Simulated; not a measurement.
The numbers below are computed, except where a source is named.
Question: Bh90+, configuration [Ne] 3s2 3p5. Level of theory: Dirac Kohn-Sham, PBEsol, spin-unpolarised, spherical densities, finite nucleus; open shells fill j = l - 1/2 first; Fermi nuclear charge, rms radius 5.97 fm (estimated from 0.836 A^(1/3) + 0.57 fm) (a radial shooting solver on a logarithmic mesh with Libxc functionals). Some entries of the table are withheld. Estimate them.

orbital,occ.,eigenvalue (eV),<1/r> (bohr^-1),r(max) (bohr)
1s1/2,2,-178284.9,166.1,0.005947
2s1/2,2,-42433.86,44.12,0.03767
2p1/2,2,(1),(2),0.02529
2p3/2,4,(3),(4),0.03628
3s1/2,2,-16674.99,16.63,(5)
3p1/2,2,-16351.46,16.61,0.09530
3p3/2,3,-14036.06,11.95,0.1147
3d3/2,0,(6),11.78,0.08581
3d5/2,0,(7),11.02,0.09064
4s1/2,0,-8706.489,8.331,0.2127

Answer: 
(1) 2p1/2 eigenvalue (eV): -41592.41
(2) 2p1/2 <1/r> (bohr^-1): 44.37
(3) 2p3/2 eigenvalue (eV): -33074.89
(4) 2p3/2 <1/r> (bohr^-1): 27.47
(5) 3s1/2 r(max) (bohr): 0.1047
(6) 3d3/2 eigenvalue (eV): -13633.98
(7) 3d5/2 eigenvalue (eV): -13184.87

The calculation behind this took 0.05 s on one thread (processor not recorded).
